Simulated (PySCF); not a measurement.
Point groups of optimised structures. The calculation used PBE0-D3(BJ)/def2-SVP geometry optimisation, gas phase (PySCF). The symmetry is that of the one conformer found, every atom within 0.08 Å of its image; none is proved a minimum here. Atoms past krypton carry def2 core potentials. The geometries of the anions come from a basis without diffuse functions.

Problem. Point group, rotor type and polarity of `[CH:1]#[C:2][B:3]([F:4])[F:5]`?

Solution. C2v; asymmetric top; symmetry number 2; 4 operations, which sort the 6 atoms into 5 sets; dipole 1.90 D, along a, the twofold axis; A, B, C = 10469, 3643, 2703 MHz; heavy atoms equivalent by symmetry: F4/F5.

Problem. `[CH3:1][O:2]/[C:3]([O-:4])=[CH:5]/[CH:6]=[CH:7]/[CH:8]=[CH:9]/[CH:10]=[O:11]` (charge -1) with C1–O2–C3–O4 0°, C3–C5–C6–C7 180°, C6–C7–C8–C9 180°, C8–C9–C10–O11 180°, H–C1–O2–C3 60° (nearest H): symmetry, top, dipole?

Solution. Cs; near-prolate asymmetric top; symmetry number 1; 2 operations, which sort the 20 atoms into 19 sets; dipole about the centre of mass 7.58 D, in the ab plane, which is the mirror.

Problem. Point group, rotor type and polarity of `ClB(Cl)I`?

Solution. C2v; asymmetric top; symmetry number 2; 4 operations, which sort the 4 atoms into 3 sets; dipole 0.04 D; A, B, C = 3193, 1211, 878.1 MHz.

Problem. Point group, rotor type and polarity of `[CH3:1][C:2]([CH3:3])([CH3:4])[NH2:5]`?

Solution. Cs; asymmetric top; symmetry number 1; 2 operations, which sort the 16 atoms into 10 sets; dipole 1.19 D, in the bc plane, which is the mirror; A, B, C = 4625, 4598, 4503 MHz; heavy atoms equivalent by symmetry: C3/C4.

Problem. What symmetry has `[CH3:1][CH2:2][NH:3][CH2:4][CH3:5]` with C1–C2–N3–C4 180°, C2–N3–C4–C5 180°?

Solution. Cs; near-prolate asymmetric top; symmetry number 1; 2 operations, which sort the 16 atoms into 9 sets; dipole 0.80 D, in the bc plane, which is the mirror; A, B, C = 17746, 2114, 1992 MHz; heavy atoms equivalent by symmetry: C1/C5, C2/C4.

Problem. Point group, rotor type and polarity of `[H][Hf]([H])([H])[H]`?

Solution. Td; spherical top; symmetry number 12; 24 operations, which sort the 5 atoms into 2 sets; dipole forbidden by symmetry (computed 0.00 D); A, B, C = 55296, 55290, 55288 MHz.

Problem. CdMeH (`[H][Cd][CH3]`): symmetry, top, dipole?

Solution. C3v; prolate symmetric top; symmetry number 3; 6 operations, which sort the 6 atoms into 4 sets; dipole 0.55 D, along the axis.

Problem. Point group, rotor type and polarity of `[F][Nb]([F])([F])[F]` [radical]?

Solution. D2d; oblate symmetric top; symmetry number 4; 8 operations, which sort the 5 atoms into 2 sets; dipole forbidden by symmetry (computed 0.05 D); A, B, C = 3319, 3311, 2309 MHz.

For an open-shell metal species like this, the optimisation's SCF solution wasn't tested for stability and no frequencies at its level were run, so a lower state or another shape may exist.

Cost: 8 timed runs behind this (PBE0-D3(BJ)/def2-SVP geometry optimisation; inputs of 4 to 20 atoms) needed 3.3 s to 8.4 min of wall time each (median 26 s), on one thread of Arm Neoverse V1 or Arm Neoverse V2 (where recorded). Some hosts were shared, so the times are rough.
